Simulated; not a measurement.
Cost and result up the ladder for (OMe)2Ti(OSiH2)2O (C2H10O5Si2Ti) (20 atoms). Charge 0, multiplicity 1. Geometry: PBE-D4/def2-SVP.

```xyz
20

Ti   -0.190    0.174   -0.296
O    -0.638   -1.431   -0.906
C    -0.772   -2.817   -0.972
O    -0.907    1.458   -1.313
C    -1.696    1.762   -2.425
O    -0.686    0.355    1.452
Si    0.175    0.565    2.875
O     1.814    0.606    2.515
Si    2.691    0.549    1.084
O     1.627    0.342   -0.193
H    -1.424   -3.105   -1.827
H    -1.228   -3.221   -0.040
H     0.218   -3.307   -1.114
H    -1.111    2.348   -3.171
H    -2.574    2.377   -2.126
H    -2.073    0.842   -2.928
H    -0.085   -0.588    3.800
H    -0.213    1.867    3.512
H     3.438    1.840    0.921
H     3.634   -0.617    1.152
```

The program on 2 threads of AMD EPYC 7R13 on a shared host and a share (18 GiB) of an NVIDIA H100 80GB HBM3. Times are rough, and most runs start from the orbitals of an earlier one. ωB97M-V/def2-TZVP serves as the yardstick here, not as an exact answer. Differences are given only for rows in sets of like size (and for xTB, whose basis is part of the method), since another set adds its own error. Binding counts from free atoms at the same level (Ti triplet, O triplet, C triplet, Si triplet, H doublet; other spins of the atoms weren't run), without zero-point energy or a counterpoise term.

Correlated methods freeze 22 core orbitals; core or outer-core shells of Ti are correlated, in sets that lack core-valence functions.

Correlated methods converge slowly with the basis.

| level | functions | wall time | binding energy per atom (eV) | difference from ωB97M-V/def2-TZVP (eV) |
| --- | --- | --- | --- | --- |
| HF/STO-3G | 81 | 2.2 s | 3.79 | – |
| PBE-D4/def2-SVP | 215 | 4.1 s | 4.43 | – |
| PBE0-D4/def2-TZVP | 396 | 4.7 s | 4.26 | -0.02 |
| PBE0-D4/def2-SVP | 215 | 4.9 s | 4.27 | – |
| B97M-V/def2-TZVP | 396 | 10 s | 4.30 | 0.03 |
| ωB97M-V/def2-TZVP | 396 | 12 s | 4.28 | 0.00 |
| CCSD(T)/def2-TZVP | 396 | 51 s | 4.16 | -0.11 |
